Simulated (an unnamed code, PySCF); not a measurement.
Species: AlCl, net charge 0, singlet state. SMILES: [Al][Cl]
Structure (B3LYP-D3(BJ)/def2-TZVP (unnamed code) minimum search):
```xyz
2

Al     0.0000     0.0000    -1.2241
Cl     0.0000     0.0000     0.9361
```

Quantity: vertical triplet-singlet gap (E(triplet) - E(singlet); each state is the SCF solution reached for its spin), in kcal/mol. Correlated levels leave the core frozen; radicals and triplets are spin-unrestricted; no spin-orbit term is included. No relativistic terms. CBS(X,Y): correlation extrapolated as X^-3; Hartree-Fock from the larger set. The bracket is a focal-point correction in the basis named.

```
level                                                                      program  vertical triplet-singlet gap (kcal/mol)
-------------------------------------------------------------------------  -------  ---------------------------------------
HF/aug-cc-pV(T+d)Z                                                         unnamed                                      [?]
HF/aug-cc-pV(Q+d)Z                                                         unnamed                                      [?]
M06-2X/def2-TZVPD                                                            PySCF                                      [?]
wB97M-V/def2-TZVPD                                                         unnamed                                     77.1
MP2/def2-QZVPPD                                                            unnamed                                     65.0
MP2/CBS(aug-cc-pV(T+d)Z,aug-cc-pV(Q+d)Z)                                   unnamed                                     65.5
RI-MP2/CBS(def2-TZVPPD,def2-QZVPPD)                                        unnamed                                      [?]
CCSD/def2-TZVPPD                                                           unnamed                                     68.0
CCSD/aug-cc-pV(Q+d)Z                                                       unnamed                                     68.0
CCSD(T)/aug-cc-pV(D+d)Z                                                    unnamed                                     68.5
CCSD(T)/def2-SVPD                                                          unnamed                                     68.0
CCSD(T)/def2-QZVPPD                                                        unnamed                                     68.5
RI-MP2/CBS(aug-cc-pV(T+d)Z,aug-cc-pV(Q+d)Z)+[CCSD(T)-MP2]/aug-cc-pV(T+d)Z  unnamed                                      [?]
RI-MP2/CBS(def2-TZVPPD,def2-QZVPPD)+[CCSD(T)-MP2]/def2-TZVPPD              unnamed                                     69.6
CCSD(T)/CBS(aug-cc-pV(T+d)Z,aug-cc-pV(Q+d)Z)                               unnamed                                     68.8
```

Question: Complete the blanks.

Answer: 
- HF/aug-cc-pV(T+d)Z, vertical triplet-singlet gap (kcal/mol): 48.8
- HF/aug-cc-pV(Q+d)Z, vertical triplet-singlet gap (kcal/mol): 48.5
- M06-2X/def2-TZVPD, vertical triplet-singlet gap (kcal/mol): 70.3
- RI-MP2/CBS(def2-TZVPPD,def2-QZVPPD), vertical triplet-singlet gap (kcal/mol): 65.6
- RI-MP2/CBS(aug-cc-pV(T+d)Z,aug-cc-pV(Q+d)Z)+[CCSD(T)-MP2]/aug-cc-pV(T+d)Z, vertical triplet-singlet gap (kcal/mol): 69.4
